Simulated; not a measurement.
Molecular dynamics of CH4Cl2OSi

Input file:

```yaml
crystal:
  periodic: [false, false, false]
  atoms:
    - { symbol: Si, position_ang: [-0.5, -0.8621, -0.5023] }
    - { symbol: C, position_ang: [0.36, 0.8462, 0.5278] }
    - { symbol: O, position_ang: [0.9558, -1.0407, -1.074] }
    - { symbol: H, position_ang: [1.0734, -0.0073, -0.3285] }
    - { symbol: Cl, position_ang: [-1.967, -0.2464, -1.7212] }
    - { symbol: Cl, position_ang: [-1.2154, -2.207, 0.8002] }
    - { symbol: H, position_ang: [-0.3799, 1.0322, 1.3029] }
    - { symbol: H, position_ang: [0.3801, 1.7379, -0.0917] }
    - { symbol: H, position_ang: [1.293, 0.7472, 1.087] }
magnetization:
  spin_polarized: true
basis:
  gaussian: { orbitals: "6-31G" }
hamiltonian:
  xc: { name: BHLYP }
md:
  timestep: 0.5
  n_steps: 120
  ensemble: nve
  temperature: 600.0
  initial_velocities: maxwell_boltzmann
  seed: 15185
```

Launched with:

```bash
$ dft run input.yaml --threads 1 --pin off --max-ram 2048MiB --backend cpu --events-out ev --progress --plain --runs-dir out
```

It starts from a rough guess of a transition structure, not a stationary point.

Output, in part (one step line in 3, the closing report, with atoms numbered from 0):

```
md step     0: t =     0.00 fs  T =   600.0 K  F+E_penalty+E_count = -36065.41790662 eV  E_kin = 0.542892 eV  conserved = -36064.87501462 eV  (30 SCF iters)
md step     3: t =     1.50 fs  T =   686.8 K  F+E_penalty+E_count = -36065.49331247 eV  E_kin = 0.621388 eV  conserved = -36064.87192402 eV  (35 SCF iters)
md step     6: t =     3.00 fs  T =  1252.3 K  F+E_penalty+E_count = -36066.00363543 eV  E_kin = 1.133130 eV  conserved = -36064.87050546 eV  (30 SCF iters)
md step     9: t =     4.50 fs  T =  2399.9 K  F+E_penalty+E_count = -36067.05528435 eV  E_kin = 2.171519 eV  conserved = -36064.88376557 eV  (29 SCF iters)
md step    12: t =     6.00 fs  T =  2755.9 K  F+E_penalty+E_count = -36067.36407178 eV  E_kin = 2.493564 eV  conserved = -36064.87050741 eV  (27 SCF iters)
md step    15: t =     7.50 fs  T =  3739.7 K  F+E_penalty+E_count = -36068.27865416 eV  E_kin = 3.383738 eV  conserved = -36064.89491654 eV  (27 SCF iters)
md step    18: t =     9.00 fs  T =  3787.0 K  F+E_penalty+E_count = -36068.30706320 eV  E_kin = 3.426511 eV  conserved = -36064.88055224 eV  (34 SCF iters)
md step    21: t =    10.50 fs  T =  3149.5 K  F+E_penalty+E_count = -36067.72430677 eV  E_kin = 2.849701 eV  conserved = -36064.87460548 eV  (36 SCF iters)
md step    24: t =    12.00 fs  T =  2899.7 K  F+E_penalty+E_count = -36067.49599412 eV  E_kin = 2.623700 eV  conserved = -36064.87229386 eV  (37 SCF iters)
md step    27: t =    13.50 fs  T =  3391.6 K  F+E_penalty+E_count = -36067.94318312 eV  E_kin = 3.068823 eV  conserved = -36064.87436028 eV  (35 SCF iters)
md step    30: t =    15.00 fs  T =  4064.1 K  F+E_penalty+E_count = -36068.57495598 eV  E_kin = 3.677250 eV  conserved = -36064.89770566 eV  (34 SCF iters)
md step    33: t =    16.50 fs  T =  3058.7 K  F+E_penalty+E_count = -36067.61914296 eV  E_kin = 2.767617 eV  conserved = -36064.85152600 eV  (35 SCF iters)
md step    36: t =    18.00 fs  T =  3473.6 K  F+E_penalty+E_count = -36068.03932408 eV  E_kin = 3.142994 eV  conserved = -36064.89632976 eV  (36 SCF iters)
md step    39: t =    19.50 fs  T =  2685.3 K  F+E_penalty+E_count = -36067.30503979 eV  E_kin = 2.429737 eV  conserved = -36064.87530242 eV  (36 SCF iters)
md step    42: t =    21.00 fs  T =  1965.7 K  F+E_penalty+E_count = -36066.65094005 eV  E_kin = 1.778632 eV  conserved = -36064.87230759 eV  (39 SCF iters)
md step    45: t =    22.50 fs  T =  2018.3 K  F+E_penalty+E_count = -36066.69708145 eV  E_kin = 1.826153 eV  conserved = -36064.87092830 eV  (38 SCF iters)
md step    48: t =    24.00 fs  T =  2984.6 K  F+E_penalty+E_count = -36067.57706639 eV  E_kin = 2.700563 eV  conserved = -36064.87650354 eV  (36 SCF iters)
md step    51: t =    25.50 fs  T =  3893.7 K  F+E_penalty+E_count = -36068.41495860 eV  E_kin = 3.523076 eV  conserved = -36064.89188217 eV  (36 SCF iters)
md step    54: t =    27.00 fs  T =  3747.1 K  F+E_penalty+E_count = -36068.25912962 eV  E_kin = 3.390478 eV  conserved = -36064.86865179 eV  (31 SCF iters)
md step    57: t =    28.50 fs  T =  3843.3 K  F+E_penalty+E_count = -36068.36325285 eV  E_kin = 3.477494 eV  conserved = -36064.88575845 eV  (35 SCF iters)
md step    60: t =    30.00 fs  T =  3002.6 K  F+E_penalty+E_count = -36067.59169547 eV  E_kin = 2.716829 eV  conserved = -36064.87486642 eV  (37 SCF iters)
md step    63: t =    31.50 fs  T =  2284.8 K  F+E_penalty+E_count = -36066.94075911 eV  E_kin = 2.067302 eV  conserved = -36064.87345674 eV  (40 SCF iters)
md step    66: t =    33.00 fs  T =  2040.7 K  F+E_penalty+E_count = -36066.71815220 eV  E_kin = 1.846438 eV  conserved = -36064.87171427 eV  (40 SCF iters)
md step    69: t =    34.50 fs  T =  2463.3 K  F+E_penalty+E_count = -36067.10386940 eV  E_kin = 2.228801 eV  conserved = -36064.87506883 eV  (38 SCF iters)
md step    72: t =    36.00 fs  T =  2956.4 K  F+E_penalty+E_count = -36067.56478629 eV  E_kin = 2.675047 eV  conserved = -36064.88973959 eV  (37 SCF iters)
md step    75: t =    37.50 fs  T =  2626.1 K  F+E_penalty+E_count = -36067.23395656 eV  E_kin = 2.376154 eV  conserved = -36064.85780272 eV  (30 SCF iters)
md step    78: t =    39.00 fs  T =  3545.9 K  F+E_penalty+E_count = -36068.10493766 eV  E_kin = 3.208435 eV  conserved = -36064.89650262 eV  (35 SCF iters)
md step    81: t =    40.50 fs  T =  2993.5 K  F+E_penalty+E_count = -36067.58712363 eV  E_kin = 2.708573 eV  conserved = -36064.87855063 eV  (36 SCF iters)
md step    84: t =    42.00 fs  T =  2131.5 K  F+E_penalty+E_count = -36066.80122035 eV  E_kin = 1.928612 eV  conserved = -36064.87260795 eV  (38 SCF iters)
md step    87: t =    43.50 fs  T =  2008.1 K  F+E_penalty+E_count = -36066.68675197 eV  E_kin = 1.817006 eV  conserved = -36064.86974643 eV  (37 SCF iters)
md step    90: t =    45.00 fs  T =  2979.0 K  F+E_penalty+E_count = -36067.57157251 eV  E_kin = 2.695490 eV  conserved = -36064.87608234 eV  (32 SCF iters)
md step    93: t =    46.50 fs  T =  3848.9 K  F+E_penalty+E_count = -36068.38949424 eV  E_kin = 3.482559 eV  conserved = -36064.90693480 eV  (36 SCF iters)
md step    96: t =    48.00 fs  T =  2929.6 K  F+E_penalty+E_count = -36067.49835842 eV  E_kin = 2.650724 eV  conserved = -36064.84763457 eV  (35 SCF iters)
md step    99: t =    49.50 fs  T =  3677.1 K  F+E_penalty+E_count = -36068.22198304 eV  E_kin = 3.327109 eV  conserved = -36064.89487372 eV  (36 SCF iters)
md step   102: t =    51.00 fs  T =  2766.4 K  F+E_penalty+E_count = -36067.37758681 eV  E_kin = 2.503075 eV  conserved = -36064.87451195 eV  (38 SCF iters)
md step   105: t =    52.50 fs  T =  2052.3 K  F+E_penalty+E_count = -36066.72873784 eV  E_kin = 1.856924 eV  conserved = -36064.87181389 eV  (39 SCF iters)
md step   108: t =    54.00 fs  T =  2146.9 K  F+E_penalty+E_count = -36066.81331550 eV  E_kin = 1.942603 eV  conserved = -36064.87071271 eV  (34 SCF iters)
md step   111: t =    55.50 fs  T =  3108.9 K  F+E_penalty+E_count = -36067.69158711 eV  E_kin = 2.813028 eV  conserved = -36064.87855931 eV  (36 SCF iters)
md step   114: t =    57.00 fs  T =  3686.9 K  F+E_penalty+E_count = -36068.23574973 eV  E_kin = 3.335951 eV  conserved = -36064.89979885 eV  (35 SCF iters)
md step   117: t =    58.50 fs  T =  2577.0 K  F+E_penalty+E_count = -36067.18487638 eV  E_kin = 2.331757 eV  conserved = -36064.85311889 eV  (36 SCF iters)
md step   120: t =    60.00 fs  T =  3109.3 K  F+E_penalty+E_count = -36067.70462803 eV  E_kin = 2.813342 eV  conserved = -36064.89128632 eV  (34 SCF iters)
Total energy: -36067.70479040 eV, -1325.4637034787 hartree
Atom 0 at    -0.326781    -0.596307    -0.302359 Å, force    -1.596547    -1.136949    -1.693117 eV/Å
Atom 1 at    -0.063860     1.025231     0.898951 Å, force     2.723933    -2.534056     0.307372 eV/Å
Atom 2 at     0.802877    -1.407888    -1.667844 Å, force    -1.617634     2.210839     3.892218 eV/Å
Atom 3 at     1.487360    -0.916563    -1.189481 Å, force     2.382487    -0.459344    -1.113134 eV/Å
Atom 4 at    -1.877296    -0.292358    -1.797685 Å, force    -0.290059     0.632320     0.281019 eV/Å
Atom 5 at    -1.207263    -2.251580     0.853638 Å, force     0.600286     0.469348     0.066721 eV/Å
Atom 6 at    -0.972443     1.454360     1.212631 Å, force    -1.315435     0.047296     0.070157 eV/Å
Atom 7 at     0.522914     1.750619     0.369802 Å, force     0.183214     0.336564    -0.299380 eV/Å
Atom 8 at     0.539381     0.694873     1.819465 Å, force    -1.070246     0.433983    -1.511856 eV/Å
Dipole moment:     0.756228     0.944863     0.769537 e Å
```

All steps were run. The conserved energy stayed within 3.6 meV per atom of its start (net change -1.8 meV per atom), so there is no drift, though single steps change it by up to 41 meV in the whole system, a sign of fast motions only just resolved. The kinetic energy rose, since the run started high on the potential surface and went downhill. A run of 0.06 ps of so small a system gives no equilibrium averages. The orbitals stay closed-shell, which can raise the energy where a bond breaks towards radicals; this wasn't checked here. Limits of this set-up: no polarisation functions.

The planned step would form C2–H4 and break Si1–C2, O3–H4. These pairs go: C2–H4 1.40 → 3.25 Å, Si1–C2 2.17 → 2.04 Å, O3–H4 1.28 → 0.97 Å. In the last frame they stand as before the step (other bonds may differ from the relaxed reactants and products). These pairs come and go: their bonding changes 11 times, last at 56 of 60 fs, so the outcome isn't settled. It ends as one piece, CH4Cl2OSi. Pairs count as bonded within 1.25 times the sum of covalent radii (0.12 Å more for H–H).

Last frame:

```xyz
9
Properties=species:S:1:pos:R:3
Si -0.327 -0.596 -0.302
C -0.064 1.025 0.899
O 0.803 -1.408 -1.668
H 1.487 -0.917 -1.190
Cl -1.877 -0.292 -1.798
Cl -1.207 -2.252 0.854
H -0.972 1.454 1.213
H 0.523 1.751 0.370
H 0.539 0.695 1.819
```

Run time: 21 min on 1 thread of Arm Neoverse N1, with other jobs on the host, peak memory 0.21 GiB.
